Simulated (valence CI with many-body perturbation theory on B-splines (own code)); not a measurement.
Lr96+: calculated level list

Calculated by configuration interaction combined with many-body perturbation theory (CI+MBPT): five valence electrons over a frozen Dirac-Fock core [He], radial functions for each j: 11 s, 11 p, 10 d, 8 f, 5 g, 2 h, with the one-electron correlation potential Σ1 (screened to all orders), the two-electron term Σ2, the three-electron term Σ3, Breit, model QED; selected single and double excitations, second order for the rest, scaled by the run's own slope (own B-spline code, finite nucleus).

The last digits are not significant, and no measured levels were compared; by estimate large intervals hold to a few tenths of a per cent, small ones and those within an open d or f shell to about a per cent. Among the levels kept, up to 7000 cm⁻¹ of a level comes from second order outside the variational space, and about a tenth of that is noise between levels of different J, which matters for small intervals.

Levels 46 to 90 of 112, with energies above the lowest level, (2s^2 2p1/2^2 2p3/2) J=3/2. "Leading %" is the weight of the configuration and term that name the level; weights of strongly mixed levels are sums over their largest components and can fall short. In the jj column 3d3/2^4 stands for four electrons in 3d with j = 3/2. Lifetimes count E1, E2, E3, M1 and M2 decay at the calculated energies, and are blank where another channel may lead or the interval is too uncertain; long ones can be off by a factor of two.

```csv
No.,Configuration,Term,J,E (eV),Leading %,Second component,Leading jj,Lifetime
46,2s2 2p2 3p,2D°,3/2,25894,52,20 % 2s2 2p2 3p 2P°,2s^2 2p1/2 2p3/2 3p3/2 (100 %),14.0 fs
47,2s2 2p2 3p,2F°,7/2,25896,66,34 % 2s2 2p2 3p 4D°,2s^2 2p1/2 2p3/2 3p3/2 (100 %),13.4 fs
48,2s2 2p2 3p,4S°,3/2,25938,36,29 % 2s2 2p2 3p 2D°,2s^2 2p1/2 2p3/2 3p3/2 (100 %),15.3 fs
49,2s2 2p2 3p,2D°,5/2,25944,68,14 % 2s2 2p2 3p 2F°,2s^2 2p1/2 2p3/2 3p3/2 (100 %),14.1 fs
50,2s2 2p2 3p,2P°,1/2,25986,88,8 % 2s2 2p2 3p 4D°,2s^2 2p1/2 2p3/2 3p3/2 (100 %),11.3 fs
51,2s2 2p2 3d,4F,5/2,26040,49,41 % 2s2 2p2 3d 2F,2s^2 2p1/2 2p3/2 3d3/2 (100 %),1.36 fs
52,2s2 2p2 3d,4F,3/2,26043,43,25 % 2s2 2p2 3d 2P,2s^2 2p1/2 2p3/2 3d3/2 (100 %),407 as
53,2s2 2p2 3d,2G,7/2,26055,58,25 % 2s2 2p2 3d 2F,2s^2 2p1/2 2p3/2 3d3/2 (100 %),3.17 fs
54,2s2 2p2 3d,4D,1/2,26057,76,16 % 2s2 2p2 3d 2P,2s^2 2p1/2 2p3/2 3d3/2 (100 %),629 as
55,2s2 2p2 3d,2D,5/2,26075,39,28 % 2s2 2p2 3d 2F,2s^2 2p1/2 2p3/2 3d3/2 (100 %),111 as
56,2s2 2p2 3d,2D,3/2,26080,48,19 % 2s2 2p2 3d 2P,2s^2 2p1/2 2p3/2 3d3/2 (100 %),119 as
57,2s2 2p2 3d,2P,1/2,26098,40,28 % 2s2 2p2 3d 4P,2s^2 2p1/2 2p3/2 3d3/2 (100 %),116 as
58,2s 2p3 3p,4D,7/2,26419,49,22 % 2s 2p3 3p 6P,2s 2p1/2^2 2p3/2 3p3/2 (94 %),15.8 fs
59,2s 2p3 3p,2P,3/2,26440,33,27 % 2s 2p3 3p 4P,2s 2p1/2^2 2p3/2 3p3/2 (98 %),1.11 fs
60,2s 2p3 3p,4P,5/2,26468,38,20 % 2s 2p3 3p 2D,2s 2p1/2^2 2p3/2 3p3/2 (96 %),957 as
61,2s 2p3 3p,2P,1/2,26480,42,21 % 2s 2p3 3p 4P,2s 2p1/2^2 2p3/2 3p3/2 (100 %),700 as
62,2s2 2p2 3d,4D,7/2,26485,45,36 % 2s2 2p2 3d 4F,2s^2 2p1/2 2p3/2 3d5/2 (95 %),8.50 fs
63,2s2 2p2 3d,2G,9/2,26495,66,34 % 2s2 2p2 3d 4F,2s^2 2p1/2 2p3/2 3d5/2 (100 %),397 fs
64,2s2 2p2 3d,2P,3/2,26506,45,22 % 2s2 2p2 3d 4P,2s^2 2p1/2 2p3/2 3d5/2 (97 %),238 as
65,2s2 2p2 3d,2F,5/2,26507,43,19 % 2s2 2p2 3d 2D,2s^2 2p1/2 2p3/2 3d5/2 (100 %),212 as
66,2s2 2p2 3d,2D,5/2,26526,41,36 % 2s2 2p2 3d 4P,2s^2 2p1/2 2p3/2 3d5/2 (92 %),118 as
67,2s2 2p2 3d,2F,7/2,26533,72,14 % 2s2 2p2 3d 4F,2s^2 2p1/2 2p3/2 3d5/2 (100 %),107 as
68,2s2 2p2 3d,2D,3/2,26551,58,25 % 2s2 2p2 3d 2P,2s^2 2p1/2 2p3/2 3d5/2 (99 %),158 as
69,2s2 2p2 3d,2P,1/2,26553,51,37 % 2s2 2p2 3d 2S,2s^2 2p1/2 2p3/2 3d5/2 (94 %),162 as
70,2s 2p3 3d,4D°,5/2,26577,29,15 % 2s 2p3 3d 6D°,2s 2p1/2^2 2p3/2 3d3/2 (100 %),1.34 fs
71,2s 2p3 3p,2D,5/2,26582,34,21 % 2s 2p3 3p 4P,2s 2p1/2^2 2p3/2 3p3/2 (96 %),700 as
72,2s 2p3 3d,2F°,7/2,26587,29,21 % 2s 2p3 3d 4F°,2s 2p1/2^2 2p3/2 3d3/2 (100 %),2.71 fs
73,2s 2p3 3d,4D°,3/2,26588,30,20 % 2s 2p3 3d 6D°,2s 2p1/2^2 2p3/2 3d3/2 (100 %),700 as
74,2s 2p3 3d,4P°,1/2,26601,46,22 % 2s 2p3 3d 6D°,2s 2p1/2^2 2p3/2 3d3/2 (100 %),1.42 fs
75,2s 2p3 3p,2P,3/2,26612,39,22 % 2s 2p3 3p 2D,2s 2p1/2^2 2p3/2 3p3/2 (98 %),910 as
76,2s 2p3 3p,4P,1/2,26621,33,26 % 2s 2p3 3p 2P,2s 2p1/2^2 2p3/2 3p3/2 (94 %),1.23 fs
77,2s 2p3 3d,2D°,3/2,26724,41,21 % 2s 2p3 3d 4F°,2s 2p1/2^2 2p3/2 3d3/2 (100 %),690 as
78,2s 2p3 3d,2F°,5/2,26728,38,20 % 2s 2p3 3d 4G°,2s 2p1/2^2 2p3/2 3d3/2 (100 %),1.09 fs
79,2s 2p3 3d,4D°,1/2,26745,44,32 % 2s 2p3 3d 2P°,2s 2p1/2^2 2p3/2 3d3/2 (100 %),631 as
80,2s 2p3 3d,4F°,9/2,27010,52,23 % 2s 2p3 3d 6D°,2s 2p1/2^2 2p3/2 3d5/2 (100 %),458 fs
81,2s 2p3 3d,2D°,5/2,27047,29,17 % 2s 2p3 3d 4P°,2s 2p1/2^2 2p3/2 3d5/2 (100 %),190 as
82,2s 2p3 3d,4D°,7/2,27052,41,17 % 2s 2p3 3d 2F°,2s 2p1/2^2 2p3/2 3d5/2 (100 %),127 as
83,2s 2p3 3d,2D°,3/2,27067,32,20 % 2s 2p3 3d 4D°,2s 2p1/2^2 2p3/2 3d5/2 (100 %),195 as
84,2s 2p3 3d,2P°,1/2,27095,51,22 % 2s 2p3 3d 4D°,2s 2p1/2^2 2p3/2 3d5/2 (100 %),156 as
85,2s 2p3 3d,2F°,7/2,27174,37,22 % 2s 2p3 3d 4D°,2s 2p1/2^2 2p3/2 3d5/2 (100 %),458 as
86,2s 2p3 3d,2D°,5/2,27196,42,11 % 2s 2p3 3d 4D°,2s 2p1/2^2 2p3/2 3d5/2 (100 %),114 as
87,2s 2p3 3d,2P°,3/2,27202,34,17 % 2s 2p3 3d 2D°,2s 2p1/2^2 2p3/2 3d5/2 (100 %),164 as
88,2s2 2p2 5s,4P,1/2,28077,45,33 % 2s2 2p2 5s 2S,2s^2 2p1/2^2 5s (100 %),1.82 fs
89,2s2 2p2 5p,2P°,1/2,28112,48,37 % 2s2 2p2 5p 4D°,2s^2 2p1/2^2 5p1/2 (100 %),2.44 fs
90,2s2 2p2 5p,2P°,3/2,28544,37,19 % 2s2 2p2 5p 4D°,2s^2 2p1/2^2 5p3/2 (100 %),6.56 fs
```

The run behind this took 1.9 min (wall time) on one thread of Arm Neoverse V1. The host was shared, so the time is rough.
